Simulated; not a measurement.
Results of a calculation; reference values are marked as such.
The actinium ion Ac3+, configuration [Rn] (the NIST ground configuration).

Level of theory: scalar-relativistic Kohn-Sham, BLYP, spin-unpolarised, spherical densities, finite nucleus; Fermi nuclear charge, rms radius 5.6697 fm (a radial shooting solver on a logarithmic mesh with Libxc functionals).

Energy parts (Ry):
| part | energy |
|---|---|
| total | -51382.8133 |
| kinetic | 59583.1829 |
| electron-nucleus | -129203.5039 |
| Hartree | 19127.9488 |
| exchange-correlation | -890.4411 |

Orbitals (lengths in bohr, moments of r in powers of bohr; <r^-3> diverges for s and p1/2; r(max) is where P^2 peaks; r(90%) holds 90 % of the orbital's charge):
orbital  occ.  eigenvalue (Ry)  <r^-3>  r(90%)   <1/r>    r(max)
1s          2        -7865.872       -  0.0264   115.7  0.008618
2s          2        -1453.614       -  0.0939   27.25   0.05080
2p          6        -1221.750   41310  0.0909   23.16   0.04302
3s          2        -363.6976       -   0.228   10.07    0.1435
3p          6        -298.7277    9891   0.238   8.909    0.1455
3d         10        -239.2689    1131   0.223   8.297    0.1187
4s          2        -91.54749       -   0.483   4.381    0.3204
4p          6        -70.28582    2551   0.524   3.884    0.3408
4d         10        -47.84863   263.8   0.559   3.507    0.3445
4f         14        -23.70753   57.69   0.590   3.154    0.3019
5s          2        -20.88906       -    1.01   1.944    0.6739
5p          6        -14.46568   572.3    1.15   1.680    0.7483
5d         10         -7.47964   46.64    1.40   1.372    0.8567
6s          2         -4.55138       -    2.25  0.8245     1.458
6p          6         -3.01553   93.62    2.76  0.6671     1.735

The highest occupied level is 6p at -41.028 eV. Summed over all electrons, <r^2> = 52.19 bohr^2, which gives a Langevin (diamagnetic) susceptibility term of -41.3 x 10^-6 cm^3/mol. The density falls to 0.001 e/bohr^3 at r = 3.70 bohr. The electron density at the nucleus is 5.312e+06 e/bohr^3 (large components only).

Timing: the calculation behind this needed 0.17 s (wall time) on one thread (processor not recorded).
